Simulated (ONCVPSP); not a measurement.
**Cutoff test, Ra (Z = 88), ONCV**

radium, optimised norm-conserving Vanderbilt (ONCV), made with ONCVPSP 4.0.1 (PBEsol, scalar-relativistic). Core [Xe] 4f14 5d10, reference 6s2 6p6 7s2. Waves: 6s+7s: rc 2.65 bohr, ncon 4, nbas 9, qcut 6 1/bohr, 2 projectors; 6p: rc 2.75 bohr, ncon 3, nbas 6, qcut 5.4 1/bohr, 3 projectors, debl 1.6 Ha; d scattering state at 0.09 Ha: rc 2.55 bohr, ncon 4, nbas 8, qcut 3.2 1/bohr, local. Local part: the d channel. Core correction: Teter function, fcfact 3.25, rcfact 1.7.

In the d channel the program set the typed energies aside and used 0.050 Ha.

Task: For each optimised wave give the share of its norm inside rc, the residual kinetic energy above qcut (Ha) and the cutoffs (Ha) for errors of 10, 1, 0.1 and 0.01 mHa per electron.

Result:

| wave | norm inside rc | residual KE | 10 mHa | 1 mHa | 0.1 mHa | 0.01 mHa |
| --- | --- | --- | --- | --- | --- | --- |
| 6s | 0.949 | 4.6e-09 | 7.3 | 9.8 | 11.9 | 13.6 |
| 7s | 0.067 | 2.9e-09 | 5.6 | 8.7 | 11.1 | 13.2 |
| 6p | 0.836 | 2.8e-07 | 5.2 | 8.6 | 10.7 | 12.4 |
| p projector 2 | 0.154 | 4.8e-07 | 5.7 | 9.2 | 11.2 | 12.9 |
| p projector 3 | 0.178 | 1.5e-05 | 8.1 | 11.1 | 13.3 | 15.0 |
| d projector 1 | 0.390 | 1.3e-04 | 2.5 | 3.5 | 6.7 | 29.7 |

The occupied waves need 9.8 Ha and 12 Ha for 1 and 0.1 mHa. Note: ghosts flagged at negative energy: s at -1057.7 eV; no localised positive-energy state flagged. A true bound ghost makes a file unfit for plane-wave use.

Run time: the ONCVPSP run behind this needed 4.3 s of wall time on one thread (processor not recorded).
